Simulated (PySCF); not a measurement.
Input for PySCF:
```python
from pyscf import gto, scf, dft

mol = gto.M(
    atom='''
C    -0.000000   -0.000000   -1.106358
S     0.000000    0.000000    0.414884
''',
    basis='6-31+g*',
    charge=0,
    spin=0,
    verbose=3,
)

mf = dft.RKS(mol)
mf.xc = 'lda,vwn'
mf = mf.density_fit(auxbasis='def2-universal-jkfit')
mf.kernel()
mf.analyze()
```

Estimate the number of basis functions that DF-SVWN5/6-31+G* in PySCF returns for this input.

40

What is the computed dipole moment (DF-SVWN5/6-31+G*)?

1.96 D

What HOMO energy does DF-SVWN5/6-31+G* give?

-7.42 eV
